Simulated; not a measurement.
The structure below was handed to an optimiser as a first guess. F2H6Si3 (intended: SMILES F[SiH2][Si@@H](F)[SiH3]), torsions set: F1-Si2-Si3-Si5 = -60 deg, Si2-Si3-Si5-H9 = -120 deg.

```xyz
11

F      1.0926    -0.3092     2.3762
Si     1.1532     0.8616     1.1644
Si    -0.6476     0.6700    -0.1407
F     -0.5876     1.8359    -1.3572
Si    -0.6690    -1.3645    -1.0588
H      1.1703     2.1989     1.7751
H      2.3666     0.6713     0.3561
H     -1.8625     0.8596     0.6653
H     -0.6309    -1.2364    -2.5231
H     -1.8939    -2.0710    -0.6559
H      0.5089    -2.1162    -0.6014
```
Charge 0, spin multiplicity 1.

Question: What does the optimisation end at, by PBE0/def2-TZVP, restricted?

Answer: After 36 energy evaluations the energy has fallen by 10.2 kcal/mol and the intended bonds are there. The end point (C1): minimum. The set torsions now read -56, -178°.

Final geometry:
```xyz
11

F      0.7580    -0.1730     2.5196
Si     1.1091     0.9052     1.3795
Si    -0.5344     0.7218    -0.3021
F     -0.1363     1.7576    -1.4750
Si    -0.7043    -1.4490    -1.1776
H      1.1281     2.2504     2.0100
H      2.4642     0.5938     0.8556
H     -1.8553     1.1472     0.2404
H     -1.7165    -1.4980    -2.2656
H     -1.1216    -2.3570    -0.0758
H      0.6091    -1.8991    -1.7090
```

Another start of this set ends 0.28 kcal/mol lower at this level (same bonds; that end against this one: another conformation, F–Si–Si–F torsions 76° against 177°; C1). Bonds are judged by distance (1.2 times the sum of covalent radii, 1.32 for bridging hydrogen, 1.5 where pieces are held stiffly; atoms across a flat four-ring of two O, N, S or halogen bridges, and doubly bridged s-block atoms, are not joined).
